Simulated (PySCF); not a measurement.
One of the candidates below gave these computed data.

All candidates are C2H12Ge2OSi.

| technique | computed result |
| --- | --- |
| UV, first state | lowest singlet excitation: 6.87 eV (181 nm, f = 0.001) [TDDFT wB97X-D/def2-SVPD] |
| 13C NMR | chemical shifts (computed TMS as zero) by class: 11.6 (1 C), 4.4 (1 C) ppm [GIAO CAM-B3LYP/pcSseg-1] |
| Rotational structure | rotational constants A, B, C: 1.414, 0.840, 0.573 GHz [PBE0-D3(BJ)/def2-SVP] |
| Triplet | lowest triplet excitation (Tamm–Dancoff): 6.60 eV [TDA wB97X-D/def2-SVPD] |
| XPS | Si2p3/2 107.1, C1s 290.1, C1s 290.9, O1s 537.1, Si1s 1847.1 eV [ΔSCF SCAN, pcX-2 on the ionised atom, pcseg-1 elsewhere, spin-free X2C, 2p3/2 from a spin–orbit splitting computed afterwards within the 2p shell] |
| NMR, other nuclei | isotropic shieldings of nuclei other than C and H, by class: 337 (1 O), 383 (1 Si), 1315 (1 Ge), 1516 (1 Ge) ppm [GIAO CAM-B3LYP/pcSseg-1] |

Gas-phase values; electronic properties from PySCF, density fitting. Levels stand in brackets. Geometry: PBE0-D3(BJ)/def2-SVP, one conformer, isolated molecule. The calculation (core ionisation apart) is non-relativistic and has no spin–orbit coupling, an omission that weighs most on germanium. NMR values are class means; diastereotopic atoms form classes of their own.

Question: Which candidate is it?
A. `CC[O][GeH2][GeH2][SiH3]`
B. `C[C@@H]([SiH3])[GeH2][O][GeH3]`
C. `C[C@@H]([GeH3])[GeH2][O][SiH3]`
D. `CCO[SiH2][GeH2][GeH3]`

Answer: C. It is `C[C@@H]([GeH3])[GeH2][O][SiH3]`. Numbering: `[CH3:1][C@@H:2]([GeH3:3])[GeH2:4][O:5][SiH3:6]`. 2 carbons fall into 2 classes; from least to most shielded: methyl carbon [C1] (11.6 ppm), sp3 carbon bound to germanium [C2] (4.4 ppm). The other shieldings belong to: 337 ppm, oxygen bonded to Ge and Si [O5]; 383 ppm, oxygen-bound silicon [Si6]; 1315 ppm, germanium bonded to C, O and 2 H [Ge4]; 1516 ppm, germanium bonded to C and 3 H [Ge3]. The core levels belong to: Si2p3/2 107.1 eV, oxygen-bound silicon [Si6]; C1s 290.1 eV, sp3 carbon bound to germanium [C2]; C1s 290.9 eV, methyl carbon [C1]; O1s 537.1 eV, oxygen bonded to Ge and Si [O5]; Si1s 1847.1 eV, oxygen-bound silicon [Si6]. No core level of Ge was computed. The optimised geometry has point group C1 and is an asymmetric top. NMR values of atoms bound to Ge lack the spin–orbit term that these neighbours bring.

The others, at the same levels:
- `CC[O][GeH2][GeH2][SiH3]` fails: its computed 13C shifts are 67.6 (1 C), 20.7 (1 C) ppm, core binding energies are Si2p3/2 106.3, C1s 290.5, C1s 291.9, O1s 537.1, Si1s 1846.1 eV and lowest singlet excitation is 6.43 eV (193 nm, f = 0.029) (against 6.87 eV).
- `C[C@@H]([SiH3])[GeH2][O][GeH3]` fails: its computed core binding energies are Si2p3/2 106.4, C1s 289.9, C1s 290.8, O1s 536.7, Si1s 1846.1 eV, lowest singlet excitation is 6.58 eV (188 nm, f = 0.001) (against 6.87 eV) and lowest triplet excitation (Tamm–Dancoff) is 6.27 eV (against 6.60 eV).
- `CCO[SiH2][GeH2][GeH3]` fails: its computed 13C shifts are 65.7 (1 C), 20.2 (1 C) ppm, core binding energies are Si2p3/2 106.8, C1s 290.7, C1s 292.2, O1s 537.7, Si1s 1846.7 eV and lowest singlet excitation is 6.34 eV (196 nm, f = 0.172) (against 6.87 eV).

Each candidate is one conformer, not necessarily the lowest. The conformers computed, where there is a choice (atom-mapped SMILES and torsion angles):
- `[CH3:1][C@@H:2]([GeH3:3])[GeH2:4][O:5][SiH3:6]`: C1–C2–Ge4–O5 -164°, C2–Ge4–O5–Si6 -69°
- `[CH3:1][CH2:2][O:3][GeH2:4][GeH2:5][SiH3:6]`: C1–C2–O3–Ge4 180°, C2–O3–Ge4–Ge5 -178°, O3–Ge4–Ge5–Si6 -2°
- `[CH3:1][C@@H:2]([SiH3:3])[GeH2:4][O:5][GeH3:6]`: C1–C2–Ge4–O5 -151°, C2–Ge4–O5–Ge6 -94°
- `[CH3:1][CH2:2][O:3][SiH2:4][GeH2:5][GeH3:6]`: C1–C2–O3–Si4 176°, C2–O3–Si4–Ge5 -175°, O3–Si4–Ge5–Ge6 3°

Timing: 12 timed runs behind this (inputs of 18 atoms) needed 51 s to 16 min of wall time each (median 1.9 min), on one thread of various Arm Neoverse processors. Of these: CAM-B3LYP/pcSseg-1 NMR shielding (3 runs), 51 s to 1.7 min each; PBE0-D3(BJ)/def2-SVP geometry optimisation, 8.1 min; TDDFT wB97X-D/def2-SVPD (4 runs), 6.8 to 16 min each. Each time covers all that its run computed. The hosts were shared, so the times are rough.
